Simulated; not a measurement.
Reactions of CH$_{8}$OSSi$_{2}$, SMILES `OC([SiH3])([SiH3])S`.

Calculated with an electronic-structure code (gas phase, PBE0-D4/def2-TZVP geometries, no zero-point term in ΔE). CCSD(T)/CBS is the MP2 limit (def2-TZVPP, def2-QZVPP) plus CCSD(T) − MP2 in def2-TZVPP, frozen cores. This one scheme is used for every species. DFT in def2-TZVPP. def2 core potentials past Kr. For Br, Ga, Ge, In, Sn outer-core shells are correlated without core-valence functions, which leaves a few kJ/mol of doubt a bond. Scalar relativity is left out up to krypton. Each species was taken in one conformer, which may not be the lowest.

| reaction | HF/CBS(def2) (kJ/mol) | r2SCAN-D4 (kJ/mol) | CCSD(T)/CBS(def2) (kJ/mol) |
| --- | --- | --- | --- |
| `OC([SiH3])([SiH3])S` + `O[SiH](O)[SiH3]` → `O[SiH]([SiH3])O[SiH3]` + `OC([SiH3])S` | -133 | -93 | -95 |
| `OC([SiH3])([SiH3])S` + `[OH][Ga]([OH])[SH]` → `[OH][Ga]([SH])[O][SiH3]` + `OC([SiH3])S` | -133 | -91 | -94 |
| `OC([SiH3])([SiH3])S` + `[CH3][Sn]([F])([F])[SH]` → `[CH3][Sn]([F])([F])[SiH3]` + `OC([SiH3])(S)S` | 93 | 82 | 84 |
| `OC([SiH3])([SiH3])S` + `C#CSS` → `C#CS[SiH3]` + `OC([SiH3])(S)S` | -48 | -39 | -45 |
| `OC([SiH3])([SiH3])S` + `N=C(S)S` → `N=C([SiH3])S` + `OC([SiH3])(S)S` | 17 | 24 | 19 |
| `OC([SiH3])([SiH3])S` + `[CH3][Ge][OH]` → `[CH3][Ge][O][SiH3]` + `OC([SiH3])S` | -132 | -88 | -92 |
| `OC([SiH3])([SiH3])S` + `CCB(C)F` → `CCB(C)[SiH3]` + `OC(F)([SiH3])S` | 224 | 216 | 226 |
| `OC([SiH3])([SiH3])S` + `[OH][InH][Br]` → `[SiH3][O][InH][Br]` + `OC([SiH3])S` | -142 | -98 | -102 |
| `OC([SiH3])([SiH3])S` + `BN[SiH2]F` → `BN([SiH3])[SiH2]F` + `OC([SiH3])S` | -54 | -29 | -34 |

Largest T1 diagnostic: 0.014, for `N=C([SiH3])S`.

Wall times of runs on species here (5 to 16 atoms): PBE0-D4/def2-TZVPP single point (22 runs), 2.1 to 10 s each on 2 to 4 threads; PBE0-D4/def2-TZVP vibrational analysis (16 runs), 70 s to 7.9 min each on 2 to 4 threads, plus one NVIDIA H100 GPU for 2 of the runs. They ran on various AMD EPYC, Arm Neoverse and Intel Xeon processors (where recorded). Some hosts and some GPUs were shared with other jobs. The program was a development build.
